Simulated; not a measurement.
Species: sum formula SiH3Cl, net charge 0, singlet state. SMILES: Cl[SiH3]

Atoms: Si1, Cl2, H3, H4, H5. Bonds: Si1-Cl2, Si1-H3, Si1-H4, Si1-H5.

Optimised bond lengths (Å) and angles (degrees) at several levels: SVWN5/def2-TZVP with the program; r2SCAN/def2-TZVP with the program; B3LYP-D3(BJ)/def2-TZVP with the program.

```
coordinate  SVWN5/def2-TZVP  r2SCAN/def2-TZVP  B3LYP-D3(BJ)/def2-TZVP
----------  ---------------  ----------------  ----------------------
Si1-Cl2                 [?]             2.055                   2.066
Si1-H3                  [?]             1.480                   1.476
Cl2-Si1-H3            108.6             108.6                   108.5
H3-Si1-H4             110.4             110.3                   110.4
```

Question: Complete the blanks.

Answer: 
- Si1-Cl2, SVWN5/def2-TZVP: 2.046
- Si1-H3, SVWN5/def2-TZVP: 1.491
